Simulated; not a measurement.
A geometry optimisation was started from the structure below. GeC(CH3)2, start arrangement: cis-bent.

```xyz
10

Ge    -1.4010     0.0000    -0.8920
C     -1.4010     0.0000     1.0680
C      0.3042     0.0000    -1.8720
H      1.1328     0.0000    -1.1631
H      0.3648    -0.8929    -2.4993
H      0.3648     0.8929    -2.4993
C     -0.0786     0.0000     1.8280
H     -0.2740     0.0000     2.9008
H      0.4940    -0.8929     1.5645
H      0.4940     0.8929     1.5645
```
Charge 0, spin multiplicity 1.

Level of theory: B3LYP (VWN5)-D3(BJ)/def2-TZVP, restricted as run.

After 19 energy evaluations the energy has fallen by 96.6 kcal/mol and the atoms rearrange to a network that is three-dimensional, 9 bonds (1 C with 3 neighbours, 2 C with 4 neighbours, 1 Ge with 1 neighbour), SMILES C[C](C)=[Ge]. Against the start: No longer counted as bonds: Ge1–C3 (1.97 → 2.91 Å). Newly counted as bonds: C2–C3 (3.40 → 1.50 Å). The end point (C2v): minimum.

Final geometry:
```xyz
10

Ge    -2.3113     0.6020    -0.3803
C     -0.5730     0.1492    -0.0941
C      0.4188     0.0160    -1.2169
H      1.2600     0.7070    -1.0793
H      0.8425    -0.9958    -1.2460
H     -0.0122     0.2180    -2.2017
C     -0.0269    -0.1181     1.2815
H     -0.7750    -0.0127     2.0724
H      0.3808    -1.1346     1.3493
H      0.7963     0.5688     1.5153
```

The multiplicity was held at 1; other spin states were not compared, and one may lie lower. Bonds are judged by distance (1.2 times the sum of covalent radii, 1.32 for bridging hydrogen, 1.5 where pieces are held stiffly; atoms across a flat four-ring of two O, N, S or halogen bridges, and doubly bridged s-block atoms, are not joined).
